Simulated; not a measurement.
Isolated molecules relaxed with PBE0-D4/def2-TZVP; ΔE leaves out vibrations. CCSD(T)/CBS is the MP2 limit (def2-TZVPP, def2-QZVPP) plus CCSD(T) − MP2 in def2-TZVPP, frozen cores. DFT in def2-TZVPP. For Ga outer-core shells are correlated without core-valence functions, which leaves a few kJ/mol of doubt a bond. Scalar relativity is left out up to krypton.

Reaction (substitution at a C–Ga bond): `C#[C][GaH][CH3]` + `FC1N[SiH2]1` → `CN1[SiH2]C1F` + `C#[C][GaH2]`

| species | ωB97X-V energy (Eh) |
| --- | --- |
| `C#[C][GaH][CH3]` | -2041.94201 |
| `FC1N[SiH2]1` | -484.54076 |
| `CN1[SiH2]C1F` | -523.85070 |
| `C#[C][GaH2]` | -2002.61133 |

Q: Work out ΔE.

A: ΔE = (-523.85070) + (-2002.61133) − (-2041.94201) − (-484.54076) = 0.02074 Eh = +0.56 eV. CCSD(T)/CBS gives +0.66 eV.

Largest T1 diagnostic among the species: 0.014.

In def2-TZVPP, CCSD(T) changes the Hartree–Fock value by +0.11 eV (the triples alone add +0.00 eV) and MP2 changes it by +0.14 eV.

Wall-clock times of runs on species here: PBE0-D4/def2-TZVP vibrational analysis (3 runs), 25 s to 1.7 min each. They ran on 2 to 4 threads of Arm Neoverse V1 or Arm Neoverse V2 (where recorded). Some shared hosts; development build.
